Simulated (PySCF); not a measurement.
Removal energies of Th⁶²⁺ from EOM-IP-GCCSD

Reference: closed-shell Th⁶²⁺, [Ar] 3d10; one electron is removed. Calculated with PySCF 2.14, two-component X2C-1e with screened spin-orbit coupling, an uncontracted even-tempered set (17 s from 7 bohr⁻², ratio 2.6; 15 p from 9.1 bohr⁻², ratio 2.6; 10 d from 9.1 bohr⁻², ratio 2.6; 5 f from 9.3 bohr⁻², ratio 2.8); frozen [Ar]; the 96 highest virtual spinors dropped; of the others 70 kept and the rest restored at second order. No Breit or QED terms. Binding energies in eV.

```
level  Koopmans
3d3/2    7155.3
3d5/2    6980.8
```

(1) How does correlation move these levels?

For comparison, the ionisation energy of Th⁶²⁺ is 6972 ± 15 eV (theoretical estimate listed by NIST; NIST Atomic Spectra Database, ionization energies).

## Answers

(1) 3d3/2: second order 7154.6, EOM-CCSD 7154.7; 3d5/2: second order 6980.3, EOM-CCSD 6980.4.

Time and hardware: the PySCF run behind this took 2.7 s on one thread of Arm Neoverse V2. The host was shared with other jobs, which can slow a run. Work shared with other runs, such as the integrals, isn't counted.
